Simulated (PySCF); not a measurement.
# Which proton of 3-aminophenol is most acidic?

Molecule: 3-aminophenol, `Nc1cccc(O)c1` (C6H7NO). Optimised structure (Å), atoms numbered from 1:
```
N     2.2279   -0.2467    1.1048
C     0.9958   -0.0185    0.5224
C     0.3474    1.2202    0.6816
C    -0.9104    1.4190    0.1252
C    -1.5552    0.4114   -0.5913
C    -0.9109   -0.8206   -0.7448
O    -1.4752   -1.8487   -1.4234
C     0.3525   -1.0354   -0.1962
H     2.7742    0.5646    1.3587
H     2.7765   -1.0143    0.7427
H     0.8334    2.0197    1.2460
H    -1.4053    2.3851    0.2525
H    -2.5448    0.5780   -1.0255
H    -2.3381   -1.5816   -1.7548
H     0.8251   -2.0103   -0.3338
```

These are calculated values, ωB97X-D3(BJ)/ma-def2-TZVP in PySCF (grid level 2) at geometries from PBE0-D3(BJ)/ma-def2-SVP. The prefix ma- adds one diffuse s and one diffuse p function on all atoms but H. Zero-point and thermal terms (298.15 K, 1 bar) come from unscaled GFN2-xTB harmonic frequencies, with soft modes damped to free rotors in the entropy. These were taken at the GFN2-xTB minima.

```jsonl
{"site": "O7 (phenolic oxygen)", "product": "Nc1cccc([O-])c1", "ΔH(acid) / kJ/mol": "1478", "ΔG(acid) / kJ/mol": "1446", "gas share": "> 99.9 %"}
{"site": "N1 (aryl amine nitrogen)", "product": "[NH-]c1cccc(O)c1", "ΔH(acid) / kJ/mol": "1549", "ΔG(acid) / kJ/mol": "1518", "gas share": "< 0.1 %"}
{"site": "C5 (aromatic carbon)", "product": "Nc1cc[c-]c(O)c1", "ΔH(acid) / kJ/mol": "1649", "ΔG(acid) / kJ/mol": "1615", "gas share": "< 0.1 %"}
{"site": "C8 (aromatic carbon)", "product": "Nc1[c-]c(O)ccc1", "ΔH(acid) / kJ/mol": "1661", "ΔG(acid) / kJ/mol": "1627", "gas share": "< 0.1 %"}
{"site": "C4 (aromatic carbon)", "product": "Nc1c[c-]cc(O)c1", "ΔH(acid) / kJ/mol": "1684", "ΔG(acid) / kJ/mol": "1650", "gas share": "< 0.1 %"}
```

ΔH and ΔG refer to AH → A⁻ + H⁺ in the gas phase. Shares are Boltzmann weights among the listed products; an error of 10 kJ/mol changes a ratio about 56-fold. Sites whose products fell apart, merged with another or lost in a GFN2-xTB screen aren't listed.

Among these, O7 (phenolic oxygen) wins by 72 kJ/mol in gas-phase free energy over N1.

Measured values (NIST Chemistry WebBook, evaluated or the median of agreeing entries): deprotonation enthalpy (ΔH) 1468 kJ/mol (computed 1478, difference 10); gas-phase acidity (ΔG) 1439 kJ/mol (computed 1446, difference 6). These are compared with the most favourable site that keeps the skeleton.

Note: C3 is not listed: the run failed or kept an imaginary mode, or the ion rearranged or equalled another.

Differences come from unrounded values, so a last digit can differ from that of the printed terms.

Timing: the PySCF run behind this (15 atoms in its input) took 8.6 min of wall time on one thread of Arm Neoverse V2, with a peak memory of 1.3 GiB. The host was shared with other jobs.
